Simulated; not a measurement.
Basis sets compared for FeCpCl(CO)(phosphinine) (C11H10ClFeOP). Total charge 0; singlet. Geometry PBE-D4/def2-SVP. The program on 6 threads of Intel Xeon on a shared host; times are rough, and most runs start from earlier orbitals.

```xyz
25

Fe   -0.205   -0.585    1.313
C     1.540    0.414    1.812
C     1.305   -0.684    2.703
C     0.053   -0.462    3.381
C    -0.472    0.785    2.906
C     0.434    1.336    1.956
H     2.423    0.546    1.174
H     1.966   -1.550    2.839
H    -0.426   -1.129    4.107
H    -1.457    1.195    3.157
H     0.298    2.278    1.410
Cl   -2.493   -0.762    1.190
C    -0.091   -2.290    0.973
O     0.000   -3.434    0.773
P    -0.230   -0.050   -0.769
C     0.918    0.890   -1.672
C     0.775    1.143   -3.043
C    -0.281    0.652   -3.828
C    -1.314   -0.143   -3.298
C    -1.406   -0.521   -1.955
H     1.784    1.308   -1.135
H     1.544    1.763   -3.534
H    -0.302    0.900   -4.900
H    -2.109   -0.487   -3.982
H    -2.254   -1.114   -1.581
```

The restricted singlet is unstable towards broken spin symmetry in Hartree–Fock (as tested in another run); at PBE-D4/def2-TZVP, PBE0-D4/def2-SVP, PBE0-D4/def2-TZVP this wasn't settled.

Binding counts from free atoms (Fe quintet, C triplet, H doublet, Cl doublet, O triplet, P quartet) in the same basis, without a counterpoise term.

| level | functions | energy (Eh) | HOMO (eV) | LUMO (eV) | binding per atom (eV) | wall time |
| --- | --- | --- | --- | --- | --- | --- |
| PBE-D4/def2-SVP | 285 | -2563.8636 | -4.58 | -2.53 | 5.10 | 10 s |
| PBE0-D4/def2-SVP | 285 | -2563.9107 | -6.08 | -1.58 | 4.89 | 22 s |

**Question.** Estimate the rows for PBE-D4/def2-TZVP, PBE0-D4/def2-TZVP.

**Answer.** 
```tsv
level	functions	energy (Eh)	HOMO (eV)	LUMO (eV)	binding per atom (eV)	wall time
PBE-D4/def2-TZVP	551	-2564.8581	-4.81	-2.72	5.02	23 s
PBE0-D4/def2-TZVP	551	-2564.8937	-6.27	-1.63	4.83	62 s
```
